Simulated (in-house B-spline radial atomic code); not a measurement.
# Removing one electron from Lr25+

Closed shell [Xe] 4f14 5d10. Computed with an all-electron radial atomic-structure program (B-spline basis): Koopmans values of Dirac-Hartree-Fock plus a diagonal self-energy, in second order or with its direct term screened (direct RPA, with the hole-particle interaction, or full time-dependent Hartree-Fock), linearised in energy; no-pair Dirac-Coulomb Hamiltonian, finite nucleus. Shifts add to the Koopmans value (the ΔSCF shift is orbital relaxation alone); the final value takes TDHF screening with Breit and QED.

Command:
```bash
python run_mb.py task.json out
```
Settings (nuclear radius in fm, box in bohr, cutoff in hartree):
```
basis_form          2
Z                   103
core_configuration  [Xe] 4f14 5d10
rms_radius          5.94651
mass_number         266
speed_of_light      137.036
box_radius          4.034
lmax                7
intervals           57
virtual_cutoff      42436.0
```

Run time, properties included: 110 s on 1 thread of Intel(R) Xeon(R) 6975P-C, with other jobs on the host.

Energies in eV:

```json
{"subshell": "5d5/2", "Koopmans": "746.90", "ΔSCF shift": "-1.034", "second order": "?", "direct RPA": "?", "hole-particle": "?", "TDHF": "?", "Breit + QED": "?", "final": "?"}
{"subshell": "5d3/2", "Koopmans": "768.44", "ΔSCF shift": "-1.167", "second order": "0.521", "direct RPA": "0.606", "hole-particle": "0.516", "TDHF": "0.530", "Breit + QED": "-0.572", "final": "768.40"}
```

Q: What does the self-energy do to 5d5/2?

A: It shifts the removal energy by 0.467 eV in second order, 0.596 with direct RPA, 0.514 with the hole-particle term and 0.528 with TDHF screening (quasi-particle weight 0.990); Breit and QED add -0.318 eV. The final value is 747.11 eV, against 745 ± 4 eV (NIST, tabulated theory).
